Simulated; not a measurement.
One geometry of Cu(pzH)H (C3H5CuN2), several levels of theory.

```yaml
crystal:
  periodic: [false, false, false]
  atoms:
    - {symbol: C, position_ang: [-0.797052, 0.768788, 0.198514]}
    - {symbol: C, position_ang: [-0.464317, 0.438704, 1.531079]}
    - {symbol: C, position_ang: [0.535656, -0.526246, 1.424434]}
    - {symbol: Cu, position_ang: [-0.035578, 0.050328, -2.581910]}
    - {symbol: N, position_ang: [-0.052227, 0.055221, -0.669743]}
    - {symbol: N, position_ang: [0.745651, -0.720280, 0.095091]}
    - {symbol: H, position_ang: [-1.535495, 1.484389, -0.179387]}
    - {symbol: H, position_ang: [-0.894139, 0.847629, 2.450430]}
    - {symbol: H, position_ang: [1.103139, -1.079093, 2.180428]}
    - {symbol: H, position_ang: [1.402964, -1.352083, -0.365717]}
    - {symbol: H, position_ang: [-0.008611, 0.032654, -4.083228]}
basis:
  gaussian: {orbitals: def2-TZVP, initial_orbitals: start.molden}
correlation: {method: mp2, frozen_orbitals: {C: 1, Cu: 9, H: 0, "N": 1}}
scf: {omitted_lower_state_checks: [starts]}
output: {orbitals: {seedname: orbitals}}
```

The file start.molden holds the orbitals of an earlier run on this structure, at another level or in another basis.

```sh
$ dft run in.yaml --threads 4 --pin off --events-out ev --progress --plain --max-ram 4787MiB
```

It prints (some lines left out):

```
Functional definition: HF
1721 factors; integrals over basis functions are off by at most 1.0e-3 eV
mean field evaluation 1: about -50730.4529 eV, gradient 3.3e1 eV
mean field evaluation 2: about -50731.7573 eV, gradient 1.9e0 eV
mean field evaluation 4: about -50732.2673 eV, gradient 1.8e0 eV
mean field evaluation 8: about -50732.2748 eV, gradient 2.1e-4 eV
mean field -50732.27477329 eV, -1864.3767103475 hartree, gradient 3.8e-6 eV, S^2 0.000000; 0 other end points of the search recorded, 0 dependent functions left out
14 core orbitals not correlated: weight in the atoms' cores, before any rotation towards them, 1.000 or more for the frozen orbitals, at most 0.000 for the correlated occupied ones
reference -50732.27477329 eV, -1864.3767103475 hartree; 19, 19 occupied and 197, 197 virtual orbitals, 1721 factors
second order -36.69999360 eV of doubles, -0.00000000 eV of singles
Total energy: -50768.97476689 eV, -1865.7254102360 hartree
Checks for a lower state left out: starts
```

Run time 4.5 s (4 threads of Arm Neoverse V1 on a shared host), peak host memory 0.64 GiB.

First input, but with `hamiltonian: {xc: {name: B97M-V}}` and without the key `correlation` (abridged; 15 s):

```
Functional definition: B97M-V
mean field -50805.71349839 eV, -1867.0755337163 hartree, gradient 2.3e-5 eV, S^2 0.000000
Total energy: -50805.71357643 eV, -1867.0755365844 hartree
Checks for a lower state left out: starts
```

The first input with `gaussian: {orbitals: STO-3G}`, `hamiltonian: {xc: hf}` and without the key `correlation` (abridged; 0.6 s):

```
Functional definition: HF
mean field evaluation 16: about -50144.1877 eV, gradient 5.4e-2 eV
mean field evaluation 32: about -50144.8249 eV, gradient 1.1e-1 eV
mean field -50144.82685566 eV, -1842.7883975610 hartree, gradient 5.6e-6 eV, S^2 0.000000
Total energy: -50144.82685566 eV, -1842.7883975610 hartree
Checks for a lower state left out: starts
```

The first input with `gaussian: {orbitals: def2-SVP, initial_orbitals: start.molden}`, `correlation: {method: ccsd_t, frozen_orbitals: {C: 1, Cu: 9, H: 0, "N": 1}}` (abridged; 18 s):

```
Functional definition: HF
mean field -50719.21445238 eV, -1863.8967524067 hartree, gradient 2.4e-6 eV, S^2 0.000000
14 core orbitals not correlated: weight in the atoms' cores, before any rotation towards them, 1.000 or more for the frozen orbitals, at most 0.000 for the correlated occupied ones
second order -29.16735579 eV of doubles, -0.00000000 eV of singles
cycle   1  -27.37166014 eV  change     1.8e0 eV  update   2.0e-1
cycle   2  -28.44160401 eV  change    -1.1e0 eV  update   1.1e-1
cycle   3  -28.74775970 eV  change   -3.1e-1 eV  update   4.7e-2
cycle   4  -28.80404279 eV  change   -5.6e-2 eV  update   2.0e-2
cycle   5  -28.78169983 eV  change    2.2e-2 eV  update   1.1e-2
cycle   6  -28.77435602 eV  change    7.3e-3 eV  update   5.0e-3
cycle   7  -28.77501624 eV  change   -6.6e-4 eV  update   2.1e-3
cycle   8  -28.77456739 eV  change    4.5e-4 eV  update   8.5e-4
cycle   9  -28.77392662 eV  change    6.4e-4 eV  update   3.9e-4
cycle  10  -28.77386625 eV  change    6.0e-5 eV  update   1.5e-4
cycle  11  -28.77405577 eV  change   -1.9e-4 eV  update   6.3e-5
cycle  12  -28.77400264 eV  change    5.3e-5 eV  update   4.0e-5
cycle  13  -28.77399385 eV  change    8.8e-6 eV  update   1.7e-5
perturbative correction -1.31052138 eV, -0.0481607726 hartree
Total energy: -50749.29896762 eV, -1865.0023379495 hartree
Checks for a lower state left out: starts
```

Geometry: PBE-D4/def2-SVP.

Correlated methods freeze 14 core orbitals.
